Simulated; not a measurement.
Results of a calculation; reference values are marked as such.
Rn II, 85 electrons, occupied as [Hg] 6p5 (the NIST ground configuration).

Code: a radial shooting solver on a logarithmic mesh with Libxc functionals. Model: scalar-relativistic Kohn-Sham, r2SCAN, spin-polarised, spherical densities, finite nucleus; open shells are filled with parallel spins first (spin-orbit coupling, left out, can overturn this in heavy ions); meta-GGA in the generalised Kohn-Sham scheme; Fermi nuclear charge, rms radius 5.6915 fm.

Energy parts (Ry):
total: -47099.5486
kinetic: 53973.9810
electron-nucleus: -118078.4920
Hartree: 17844.5410
exchange-correlation: -839.5785

Orbitals (lengths in bohr, moments of r in powers of bohr; <r^-3> diverges for s and p1/2):
[
 {"orbital": "1s up", "occ.": "1", "eigenvalue (Ry)": "-7252.736", "<1/r>": "109.2", "<r^-3>": "-"},
 {"orbital": "1s down", "occ.": "1", "eigenvalue (Ry)": "-7252.733", "<1/r>": "109.2", "<r^-3>": "-"},
 {"orbital": "2s up", "occ.": "1", "eigenvalue (Ry)": "-1323.729", "<1/r>": "25.72", "<r^-3>": "-"},
 {"orbital": "2s down", "occ.": "1", "eigenvalue (Ry)": "-1323.728", "<1/r>": "25.72", "<r^-3>": "-"},
 {"orbital": "2p up", "occ.": "3", "eigenvalue (Ry)": "-1122.723", "<1/r>": "22.18", "<r^-3>": "35860"},
 {"orbital": "2p down", "occ.": "3", "eigenvalue (Ry)": "-1122.722", "<1/r>": "22.18", "<r^-3>": "35860"},
 {"orbital": "3s up", "occ.": "1", "eigenvalue (Ry)": "-326.1390", "<1/r>": "9.532", "<r^-3>": "-"},
 {"orbital": "3s down", "occ.": "1", "eigenvalue (Ry)": "-326.1382", "<1/r>": "9.532", "<r^-3>": "-"},
 {"orbital": "3p up", "occ.": "3", "eigenvalue (Ry)": "-269.0734", "<1/r>": "8.514", "<r^-3>": "8493"},
 {"orbital": "3p down", "occ.": "3", "eigenvalue (Ry)": "-269.0722", "<1/r>": "8.514", "<r^-3>": "8493"},
 {"orbital": "3d up", "occ.": "5", "eigenvalue (Ry)": "-214.1903", "<1/r>": "7.947", "<r^-3>": "994.5"},
 {"orbital": "3d down", "occ.": "5", "eigenvalue (Ry)": "-214.1891", "<1/r>": "7.947", "<r^-3>": "994.5"},
 {"orbital": "4s up", "occ.": "1", "eigenvalue (Ry)": "-78.85589", "<1/r>": "4.122", "<r^-3>": "-"},
 {"orbital": "4s down", "occ.": "1", "eigenvalue (Ry)": "-78.85352", "<1/r>": "4.121", "<r^-3>": "-"},
 {"orbital": "4p up", "occ.": "3", "eigenvalue (Ry)": "-60.09698", "<1/r>": "3.683", "<r^-3>": "2144"},
 {"orbital": "4p down", "occ.": "3", "eigenvalue (Ry)": "-60.09461", "<1/r>": "3.683", "<r^-3>": "2144"},
 {"orbital": "4d up", "occ.": "5", "eigenvalue (Ry)": "-39.35552", "<1/r>": "3.318", "<r^-3>": "225.4"},
 {"orbital": "4d down", "occ.": "5", "eigenvalue (Ry)": "-39.35280", "<1/r>": "3.318", "<r^-3>": "225.4"},
 {"orbital": "4f up", "occ.": "7", "eigenvalue (Ry)": "-16.79060", "<1/r>": "2.949", "<r^-3>": "47.89"},
 {"orbital": "4f down", "occ.": "7", "eigenvalue (Ry)": "-16.78752", "<1/r>": "2.950", "<r^-3>": "47.90"},
 {"orbital": "5s up", "occ.": "1", "eigenvalue (Ry)": "-15.77021", "<1/r>": "1.782", "<r^-3>": "-"},
 {"orbital": "5s down", "occ.": "1", "eigenvalue (Ry)": "-15.76324", "<1/r>": "1.782", "<r^-3>": "-"},
 {"orbital": "5p up", "occ.": "3", "eigenvalue (Ry)": "-10.30148", "<1/r>": "1.540", "<r^-3>": "441.8"},
 {"orbital": "5p down", "occ.": "3", "eigenvalue (Ry)": "-10.29702", "<1/r>": "1.539", "<r^-3>": "441.4"},
 {"orbital": "5d up", "occ.": "5", "eigenvalue (Ry)": "-4.17611", "<1/r>": "1.222", "<r^-3>": "34.47"},
 {"orbital": "5d down", "occ.": "5", "eigenvalue (Ry)": "-4.16749", "<1/r>": "1.224", "<r^-3>": "34.58"},
 {"orbital": "6s up", "occ.": "1", "eigenvalue (Ry)": "-2.33891", "<1/r>": "0.6989", "<r^-3>": "-"},
 {"orbital": "6s down", "occ.": "1", "eigenvalue (Ry)": "-2.27957", "<1/r>": "0.7027", "<r^-3>": "-"},
 {"orbital": "6p up", "occ.": "3", "eigenvalue (Ry)": "-1.22574", "<1/r>": "0.5445", "<r^-3>": "53.50"},
 {"orbital": "6p down", "occ.": "2", "eigenvalue (Ry)": "-1.16157", "<1/r>": "0.5428", "<r^-3>": "53.33"}
]

The highest occupied level is 6p down at -15.804 eV. Summed over all electrons, <r^2> = 64.68 bohr^2, which gives a Langevin (diamagnetic) susceptibility term of -51.2 x 10^-6 cm^3/mol. Spin moment in Bohr magnetons: 1. The spin density at the nucleus is -7.10 e/bohr^3 (1s -0.86, 2s 0.41, 3s 0.57, 4s 0.55, 5s 2.36, 6s -10.13). The electron density at the nucleus is 4.092e+06 e/bohr^3 (large components only). For comparison, the ionisation energy in NIST's Atomic Spectra Database is 19.0 eV (theoretical). In exact Kohn-Sham theory the highest level is minus the ionisation energy, but local and semilocal functionals leave it too shallow, through self-interaction and a potential that decays too fast; potentials with the right tail come closer.

The calculation behind this took 0.29 s on one thread (processor not recorded).
